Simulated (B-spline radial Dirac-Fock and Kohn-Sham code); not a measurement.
## Compton profile of Np⁸⁵⁺

System: neptunium as Np⁸⁵⁺, 1s2 2s2 2p4.

Level of theory: the impulse approximation on relativistic Hartree-Fock (Dirac-Fock) wave functions, averaged over the configuration; a radial finite-basis atomic code. pz is in atomic units of momentum; subshell profiles are per electron, for a selection of subshells; open shells are spread over both j values by their weights.

```
 pz   J total   J 2s1/2   J 2p1/2   J 2p3/2
  0    0.1205    0.0255    0.0122    0.0145
1.4    0.1202    0.0253    0.0122    0.0145
1.6    0.1201    0.0253    0.0122    0.0145
1.8    0.1200    0.0252    0.0122    0.0145
  2    0.1199    0.0252    0.0122    0.0145
2.5    0.1196    0.0250    0.0122    0.0145
  3    0.1192    0.0248    0.0122    0.0145
  4    0.1182    0.0244    0.0122    0.0145
  5    0.1170    0.0238    0.0122    0.0145
  7    0.1138    0.0223    0.0122    0.0144
 10    0.1072    0.0195    0.0121    0.0142
 15   0.09310    0.0141    0.0116    0.0134
 20   0.07726   0.00906    0.0107    0.0119
 30   0.04892   0.00293   0.00798   0.00779
 40   0.03026  0.000982   0.00516   0.00431
 60   0.01332  0.000640   0.00182   0.00110
100  0.003996  0.000357  0.000257  8.82e-05
```

J(0) = 0.1205. The 2s1/2 subshell gives the largest part, 42 %.

Mean momentum ⟨p⟩ by subshell (a.u.): 1s1/2 114, 2s1/2 41.5, 2p1/2 53.5, 2p3/2 43.1.

Values without a named source are computed, but for edge energies of neutral atoms, which are taken from tables.
